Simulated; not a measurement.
Reaction (formal exchange of groups at the Al–Br bond): `[CH3][Al]([SH])[Br]` + `F/C=C\S` → `[CH3][Al]([SH])[SH]` + `F/C=C/Br`

Computed with an electronic-structure code on PBE0-D4/def2-TZVP structures; ΔE is electronic, products minus reactants. CCSD(T)/CBS is the MP2 limit (def2-TZVPP, def2-QZVPP) plus CCSD(T) − MP2 in def2-TZVPP, frozen cores. This one scheme is used for every species. Double bonds are as drawn, so ΔE can hold a change between cis and trans. DFT in def2-TZVPP. B3LYP here is the variant with VWN-RPA as its local correlation; programs differ in this. For Br outer-core shells are correlated without core-valence functions, which leaves a few kJ/mol of doubt a bond. Scalar relativity is left out up to krypton. Each species was taken in one conformer, which may not be the lowest.

| level | ΔE (kJ/mol) | difference from CCSD(T)/CBS |
| --- | --- | --- |
| r2SCAN-D4 | 78.7 | 2.3 |
| PBE0-D4 | 76.0 | -0.4 |
| B3LYP-D4 | 76.1 | -0.3 |
| ωB97M-V | 75.9 | -0.5 |
| r2SCAN | 78.8 | 2.4 |
| CCSD/def2-TZVPP | 72.6 | -3.8 |
| HF/def2-QZVPP | 82.8 | 6.4 |
| SCS-MP2/def2-QZVPP | 75.2 | -1.2 |
| HF/CBS(def2) | 82.8 | 6.4 |
| CCSD/CBS(def2) | 77.6 | 1.2 |
| CCSD(T)/CBS | 76.4 | 0 |

Largest T1 diagnostic among the species: 0.013.

In def2-TZVPP, CCSD(T) changes the Hartree–Fock value by −11.0 kJ/mol (the triples alone add −1.2 kJ/mol) and MP2 changes it by −8.4 kJ/mol. From PBE to PBE0 (25 % exact exchange), in def2-TZVPP and without D4, ΔE moves by +3.2 kJ/mol.

CCSD(T)/CBS has its own doubt, a few kJ/mol and more with outer-core shells, so smaller differences from it don't rank the levels.

Wall times of runs on species here (6 to 9 atoms): PBE0-D4/def2-TZVPP single point (4 runs), 1.6 to 4 s each; PBE0-D4/def2-TZVP vibrational analysis (3 runs), 62 to 92 s each. They ran on 2 to 4 threads of various AMD EPYC and Arm Neoverse processors (where recorded). Some hosts were shared, so the times are rough. The program was a development build.
